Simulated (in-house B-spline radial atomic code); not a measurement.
Orbital energies and mean radii along the 33-electron series, configuration 1s2 2s2 2p6 3s2 3p6 3d10 4s2 4p1/2(2) 4p3/2(1). The effective charge is n√(-2ε), a non-relativistic measure. Computed with a radial B-spline atomic code at the basis-set limit: Dirac-Hartree-Fock, jj configuration that fills j = l - 1/2 first, finite nuclei.

| ion | Z | energy of 4p3/2 (Eh) | mean radius of 4p3/2 (bohr) | energy of 3d5/2 (Eh) | mean radius of 3d5/2 (bohr) | effective charge of 4p3/2 |
| --- | --- | --- | --- | --- | --- | --- |
| Ir44+ | 77 | -83.075 | 0.39265 | -152.65 | 0.17078 | 51.56 |
| Pt45+ | 78 | -86.445 | 0.38559 | -158.58 | 0.16799 | 52.595 |
| Au46+ | 79 | -89.882 | 0.37877 | -164.63 | 0.16528 | 53.631 |
| Hg47+ | 80 | -93.388 | 0.37217 | -170.78 | 0.16266 | 54.666 |
| Tl48+ | 81 | -96.961 | 0.3658 | -177.05 | 0.16012 | 55.702 |
| Pb49+ | 82 | -100.6 | 0.35963 | -183.43 | 0.15766 | 56.739 |
| Bi50+ | 83 | -104.31 | 0.35365 | -189.91 | 0.15527 | 57.775 |
| Po51+ | 84 | -108.09 | 0.34787 | -196.51 | 0.15295 | 58.812 |
| At52+ | 85 | -111.94 | 0.34225 | -203.22 | 0.1507 | 59.85 |
| Rn53+ | 86 | -115.85 | 0.33681 | -210.04 | 0.14851 | 60.888 |
| Fr54+ | 87 | -119.84 | 0.33153 | -216.97 | 0.14638 | 61.926 |
| Ra55+ | 88 | -123.89 | 0.3264 | -224.01 | 0.14432 | 62.965 |
| Ac56+ | 89 | -128.02 | 0.32143 | -231.17 | 0.14231 | 64.005 |
| Th57+ | 90 | -132.21 | 0.31659 | -238.43 | 0.14035 | 65.045 |
| Pa58+ | 91 | -136.48 | 0.31188 | -245.8 | 0.13845 | 66.085 |
| U59+ | 92 | -140.81 | 0.30731 | -253.29 | 0.13659 | 67.126 |

Q: How does the screening of 4p3/2 change?

A: Z less the effective charge goes from 25.44 at Z = 77 to 24.87 at Z = 92; as the effective charge is taken from the energy by the non-relativistic formula, relativistic binding enters this too.

Timing: 16 timed runs behind this needed 0.31 to 0.52 s of wall time each (median 0.49 s), on one thread (processor not recorded).
